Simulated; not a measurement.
Species: Lr XVI. Configuration: [Hg] 5f8.

All-electron calculation, Dirac Kohn-Sham, relativistic LDA (MacDonald-Vosko exchange, VWN5 correlation), spin-unpolarised, spherical densities, finite nucleus; open shells fill j = l - 1/2 first; Fermi nuclear charge, rms radius 5.95 fm (estimated from 0.836 A^(1/3) + 0.57 fm). Program: a radial shooting solver on a logarithmic mesh with Libxc functionals.

Energy parts (eV):
total: -1021360.52
kinetic: 1336951.43
electron-nucleus: -2694291.14
Hartree: 348455.05
exchange-correlation: -12475.86

Orbitals (lengths in bohr, moments of r in powers of bohr; r(90%) holds 90 % of the orbital's charge):
| orbital | occ. | eigenvalue (eV) | r(90%) | <r^4> | small-component weight |
|---|---|---|---|---|---|
| 1s1/2 | 2 | -152248.9 | 0.0216 | 1.069e-07 | 1.65e-01 |
| 2s1/2 | 2 | -30000.03 | 0.0756 | 0.00001359 | 4.00e-02 |
| 2p1/2 | 2 | -29108.06 | 0.0647 | 7.435e-06 | 4.03e-02 |
| 2p3/2 | 4 | -22400.33 | 0.0803 | 0.00001742 | 3.23e-02 |
| 3s1/2 | 2 | -8059.910 | 0.184 | 0.0004819 | 1.39e-02 |
| 3p1/2 | 2 | -7640.089 | 0.176 | 0.0003977 | 1.40e-02 |
| 3p3/2 | 4 | -6046.885 | 0.205 | 0.0007361 | 1.16e-02 |
| 3d3/2 | 4 | -5390.681 | 0.182 | 0.0004506 | 1.15e-02 |
| 3d5/2 | 6 | -5089.737 | 0.189 | 0.0005325 | 1.09e-02 |
| 4s1/2 | 2 | -2394.994 | 0.382 | 0.009246 | 5.30e-03 |
| 4p1/2 | 2 | -2196.665 | 0.381 | 0.009100 | 5.21e-03 |
| 4p3/2 | 4 | -1757.050 | 0.436 | 0.01563 | 4.29e-03 |
| 4d3/2 | 4 | -1445.330 | 0.436 | 0.01529 | 4.08e-03 |
| 4d5/2 | 6 | -1368.111 | 0.451 | 0.01758 | 3.87e-03 |
| 4f5/2 | 6 | -955.4319 | 0.439 | 0.01558 | 3.53e-03 |
| 4f7/2 | 8 | -933.4541 | 0.446 | 0.01663 | 3.45e-03 |
| 5s1/2 | 2 | -779.1406 | 0.752 | 0.1412 | 1.92e-03 |
| 5p1/2 | 2 | -694.6405 | 0.775 | 0.1587 | 1.82e-03 |
| 5p3/2 | 4 | -574.3010 | 0.884 | 0.2678 | 1.47e-03 |
| 5d3/2 | 4 | -449.2099 | 0.959 | 0.3656 | 1.27e-03 |
| 5d5/2 | 6 | -430.6712 | 0.992 | 0.4181 | 1.20e-03 |
| 5f5/2 | 6 | -283.8650 | 1.19 | 0.8323 | 8.63e-04 |
| 5f7/2 | 2 | -280.0347 | 1.20 | 0.8810 | 8.40e-04 |
| 6s1/2 | 2 | -323.5188 | 1.44 | 1.927 | 6.46e-04 |
| 6p1/2 | 0 | -291.5047 | 1.52 | 2.365 | 5.92e-04 |
| 6p3/2 | 0 | -258.5911 | 1.69 | 3.639 | 5.03e-04 |
| 7s1/2 | 0 | -178.9423 | 2.43 | 15.84 | 3.04e-04 |

The highest occupied level is 5f7/2 at -280.03 eV. The configuration is held as typed, so some empty levels lie below it. For comparison, the ionisation energy in NIST's Atomic Spectra Database is 322 eV (theoretical). In exact Kohn-Sham theory the highest level is minus the ionisation energy, but local and semilocal functionals leave it too shallow, through self-interaction and a potential that decays too fast; potentials with the right tail come closer. The electron density at the nucleus is 1.542e+07 e/bohr^3.

Beside tabulated values, note that spin-unpolarised runs miss the spin-polarisation part of the exchange energy of open shells.

Run time: the run behind this took 0.17 s on one thread (processor not recorded).
